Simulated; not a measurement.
Calculated with an electronic-structure code (gas phase, PBE0-D4/def2-TZVP geometries, no zero-point term in ΔE). CBS: MP2 limit from def2 TZ/QZ plus the TZ coupled-cluster correction, frozen cores. Functionals use def2-TZVPP. Elements past krypton have def2 core potentials. For In outer-core shells are correlated without core-valence functions, which leaves a few kJ/mol of doubt a bond. One conformer a species, not always the lowest.

Reaction (redistribution): `C[O][In]([F])[F]` + `CO[SiH](Cl)C#N` → `N#[C][In]([F])[F]` + `CO[SiH](Cl)OC`

```
             level  ΔE (kJ/mol)
         r2SCAN-D4        -79.4
           ωB97M-V        -88.9
            B2PLYP        -80.3
     HF/def2-TZVPP       -102.9
    MP2/def2-TZVPP        -84.8
SCS-MP2/def2-TZVPP        -84.8
    MP2/def2-QZVPP        -81.1
SCS-MP2/def2-QZVPP        -81.5
```

Q: What does CCSD(T)/CBS give? (Estimate.)

A: The calculation gave: -81.0 kJ/mol. The listed levels differ from it by 1.6, -7.9, 0.7, -21.9, -3.8, -3.8, -0.1, -0.5 kJ/mol.

Largest T1 diagnostic among the species: 0.017.

From PBE to PBE0 (25 % exact exchange), in def2-TZVPP and without D4, ΔE moves by −13.2 kJ/mol. In def2-TZVPP, CCSD(T) changes the Hartree–Fock value by +15.6 kJ/mol (the triples alone add +3.7 kJ/mol) and MP2 changes it by +18.1 kJ/mol.

CCSD(T)/CBS has its own doubt, a few kJ/mol and more with outer-core shells, so smaller differences from it don't rank the levels.

Wall-clock times of runs on species here (5 to 13 atoms): PBE0-D4/def2-TZVPP single point (4 runs), 3.3 to 14 s each on 2 to 4 threads, plus one NVIDIA H100 GPU for one of the runs; CCSD(T)/def2-TZVPP single point (4 runs), 27 s to 4.8 min each on 2 to 4 threads, plus one NVIDIA H100 GPU for one of the runs. They ran on AMD EPYC 7R13 or Arm Neoverse V1 (where recorded). Some hosts and some GPUs were shared with other jobs. The program was a development build.
